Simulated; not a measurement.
Reactions of `[OH][GeH2][CH2][SiH](O)Cl`.

Isolated molecules relaxed with PBE0-D4/def2-TZVP; ΔE leaves out vibrations. CCSD(T)/CBS is the MP2 limit (def2-TZVPP, def2-QZVPP) plus CCSD(T) − MP2 in def2-TZVPP, frozen cores. This one scheme is used for every species. Elements past krypton have def2 core potentials. For Ge, I, Te outer-core shells are correlated without core-valence functions, which leaves a few kJ/mol of doubt a bond. Scalar relativity is left out up to krypton. Each species was taken in one conformer, which may not be the lowest.

Question: Order these by ΔE at CCSD(T)/CBS, lowest first. (Estimate.)
A. `[OH][GeH2][CH2][SiH](O)Cl` + HI → `[OH][GeH2][I]` + `C[SiH](O)Cl`
B. `[OH][GeH2][CH2][SiH](O)Cl` + CH₃NH₂ → `C[NH][GeH2][OH]` + `C[SiH](O)Cl`
C. `[OH][GeH2][CH2][SiH](O)Cl` + H₂Te → `[OH][GeH2][TeH]` + `C[SiH](O)Cl`
D. `[OH][GeH2][CH2][SiH](O)Cl` + H–F → `O[SiH](Cl)CF` + `[OH][GeH3]`
E. `[OH][GeH2][CH2][SiH](O)Cl` + `SS` → `[OH][GeH2][S]S` + `C[SiH](O)Cl`

Answer: A (-18.1 kcal/mol), C (-13.4 kcal/mol), E (-10.2 kcal/mol), B (-1.1 kcal/mol), D (+34.5 kcal/mol).

Largest T1 diagnostic: 0.012, for `[OH][GeH2][S]S`.

Wall times of runs on species here: PBE0-D4/def2-TZVP relaxation (13 runs), 0.76 to 74 s each. They ran on 2 to 4 threads of various AMD EPYC, Arm Neoverse and Intel Xeon processors (where recorded), plus one NVIDIA H100 GPU for one of the runs. Some shared hosts and GPUs; development build.
